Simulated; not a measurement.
Reactions of CH3FOSi, SMILES `O=C[SiH2]F`.

Calculated with an electronic-structure code (gas phase, PBE0-D4/def2-TZVP geometries, no zero-point term in ΔE). CCSD(T)/CBS is the MP2 limit (def2-TZVPP, def2-QZVPP) plus CCSD(T) − MP2 in def2-TZVPP, frozen cores. This one scheme is used for every species, atoms too. Functionals use def2-TZVPP. No spin–orbit coupling; open shells (•) take unrestricted orbitals. Spin–orbit coupling would lower the free atoms: a little for C, F, O, Si. For Ge, Se outer-core shells are correlated without core-valence functions, so the limit isn't a true one: a few kJ/mol of doubt a bond, and 10 to 20 or more in all where bonds break to atoms. Scalar relativity is left out up to krypton. One conformer a species, not always the lowest.

```json
{"reaction": "`O=C[SiH2]F` → `O=CF` + `[SiH2]`", "CCSD(T)/CBS(def2) (kJ/mol)": "338"}
{"reaction": "`O=C[SiH2]F` → C• + F• + 3 H• + O• + Si•", "CCSD(T)/CBS(def2) (kJ/mol)": "2668"}
{"reaction": "`O=C[SiH2]F` + `[BH2][GeH]([CH3])[OH]` → `B[SiH2]C=O` + `[CH3][GeH]([OH])[F]`", "CCSD(T)/CBS(def2) (kJ/mol)": "?"}
{"reaction": "`O=C[SiH2]F` + `F[SiH3]` → `O=C[SiH2][SiH2]F` + H–F", "CCSD(T)/CBS(def2) (kJ/mol)": "?"}
{"reaction": "`O=C[SiH2]F` + `CO[CH2][AlH][CH3]` → `[CH3][AlH][CH2][SiH2]F` + `COC=O`", "CCSD(T)/CBS(def2) (kJ/mol)": "-202"}
{"reaction": "`O=C[SiH2]F` + silanol → `O=C[SiH2]O[SiH3]` + H–F", "CCSD(T)/CBS(def2) (kJ/mol)": "11"}
{"reaction": "`O=C[SiH2]F` + `[GeH3][SeH]` → `O=C[Se][GeH3]` + `F[SiH3]`", "CCSD(T)/CBS(def2) (kJ/mol)": "?"}
{"reaction": "`O=C[SiH2]F` + `CCN` → `NCC[SiH2]F` + `C=O`", "CCSD(T)/CBS(def2) (kJ/mol)": "-21"}
{"reaction": "`O=C[SiH2]F` + `OC[NH][AlH2]` → `F[SiH2][NH][AlH2]` + `O=CCO`", "CCSD(T)/CBS(def2) (kJ/mol)": "-151"}
{"reaction": "`O=C[SiH2]F` + `[AlH2][Cl]` → `F[SiH2][AlH][Cl]` + `C=O`", "CCSD(T)/CBS(def2) (kJ/mol)": "-11"}
```

(1) Fill in the missing values. (Best estimate.)

Largest T1 diagnostic: 0.016, for `B[SiH2]C=O`.

## Answers

(1) The program gave: `O=C[SiH2]F` + `[BH2][GeH]([CH3])[OH]` → `B[SiH2]C=O` + `[CH3][GeH]([OH])[F]`: +50.1 kJ/mol; `O=C[SiH2]F` + `F[SiH3]` → `O=C[SiH2][SiH2]F` + H–F: +131.4 kJ/mol; `O=C[SiH2]F` + `[GeH3][SeH]` → `O=C[Se][GeH3]` + `F[SiH3]`: -31.0 kJ/mol.

Wall times of runs on species here (2 to 14 atoms): PBE0-D4/def2-TZVPP single point (24 runs), 0.15 to 4.2 s each; CCSD(T)/def2-QZVPP single point (6 runs), 0.75 to 13 s each; MP2/def2-QZVPP single point (18 runs), 4.3 to 34 s each; PBE0-D4/def2-TZVP relaxation (24 runs), 0.76 to 95 s each; CCSD(T)/def2-TZVPP single point (24 runs), 0.25 s to 4.6 min each; PBE0-D4/def2-TZVP vibrational analysis (19 runs), 0.9 s to 3.9 min each. They ran on 2 to 4 threads of various AMD EPYC, Arm Neoverse and Intel Xeon processors (where recorded). Some hosts were shared, so the times are rough. The program was a development build.
